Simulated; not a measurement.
Dispersion coefficients C6 (hartree bohr^6) between ground-configuration atoms and ions, from the Casimir-Polder integral (3/pi) of alpha_A(iw) alpha_B(iw). Method: scalar-relativistic Kohn-Sham, LDA (Slater exchange, Perdew-Wang correlation), spin-polarised, spherical densities, finite nucleus; open shells are filled with parallel spins first (spin-orbit coupling, left out, can overturn this in heavy ions); Fermi nuclear charge, rms radius of each element as measured or else 0.836 A^(1/3) + 0.57 fm; computed with a radial shooting solver on a logarithmic mesh with Libxc functionals. Response by self-consistent Sternheimer equations with the Hartree and adiabatic LDA kernel, the relativistic mass of each level held fixed and spin-orbit coupling left out. For heavy and open-shell atoms this level of theory can miss by tens of per cent.

C6      V+     Hg     C+    Cd+    Eu
V+   69.46
Hg   150.3  328.1
C+   31.24  68.81  14.63
Cd+  93.07  202.8  42.49  125.7
Eu   388.7  812.4  161.4  500.5  2613

Static polarisabilities (bohr^3): V+ ([Ar] 3d4) 18.22, Hg ([Hg]) 33.77, C+ ([He] 2s2 2p1) 6.099, Cd+ ([Kr] 4d10 5s1) 21.06, Eu ([Xe] 4f7 6s2) 168.0. The combination rule 2 Ca Cb / ((alpha_b/alpha_a) Ca + (alpha_a/alpha_b) Cb) gives 493.9 for Eu-Cd+, against 500.5 from the integral.

Run times: 5 timed runs behind this took 0.42 to 6.3 s of wall time each (median 3 s), on one thread (processor not recorded).
